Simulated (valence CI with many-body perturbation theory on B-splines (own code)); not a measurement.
Results of a calculation; reference values are marked as such.
## Ladder of approximations for Rg LXXIII

Level of theory: valence CI with perturbative core correlation (CI+MBPT): three valence electrons over a frozen Dirac-Fock core [Kr], a basis of 9 s, 9 p, 10 d, 8 f, 5 g, 3 h, 1 i functions for each j, with the one-electron correlation potential Σ1, the two-electron term Σ2, the three-electron term Σ3, Breit, model QED; selected CI, second order for the rest (own B-spline code, finite nucleus).

The last digits are not significant, and no measured levels were compared; by estimate large intervals hold to a few tenths of a per cent, small ones and those within an open d or f shell to about a per cent. The list stops below the first excitations out of the core. Only levels of the ground parity were solved; by the run's estimate the other parity begins above the list, which can be wrong where configurations are misplaced. The start configuration was taken from a lighter ion of the sequence.

Each rung adds one term. CI alone is the Dirac-Coulomb CI over the frozen core; QED comes last and gives the full result, which names the levels. Energies are above (4d3/2^3) J=3/2 on the same rung, in cm⁻¹.

Levels are named by their leading jj configuration (3d3/2^4 stands for four electrons in 3d with j = 3/2), which in mixed levels can hold well under half, so a name can repeat and another be missing. Letters in brackets count levels of one name in rising energy.

| Level | CI alone | + Σ1 | + Σ2 | + Σ3 | + Breit | Full |
| --- | --- | --- | --- | --- | --- | --- |
| (4d3/2^2 4d5/2) J=5/2 [a] | 1197660 | 1200120 | 1201940 | 1201970 | 1183500 | 1186020 |
| (4d3/2^2 4d5/2) J=3/2 | 1226060 | 1228520 | 1229710 | 1230170 | 1212750 | 1215270 |
| (4d3/2^2 4d5/2) J=9/2 | 1262100 | 1264580 | 1263270 | 1263280 | 1239600 | 1242130 |
| (4d3/2^2 4d5/2) J=7/2 | 1264710 | 1267190 | 1266660 | 1266400 | 1244520 | 1247050 |
| (4d3/2^2 4d5/2) J=1/2 | 1259090 | 1261550 | 1262320 | 1262760 | 1244670 | 1247190 |
| (4d3/2^2 4d5/2) J=5/2 [b] | 1399660 | 1402140 | 1400600 | 1400120 | 1382430 | 1384960 |

Question: How does the ionisation energy move along the ladder, and which term matters most?

Answer: CI alone 5543.3, + Σ1 5546.6, + Σ2 5548.9, + Σ3 5548.8, + Breit 5542.4, + QED 5542.7 eV. The largest step is Breit, -6.5 eV.

Time and hardware: the run behind this took 54 s of wall time on one thread of Arm Neoverse V1. The host was shared with other jobs, which can slow a run.
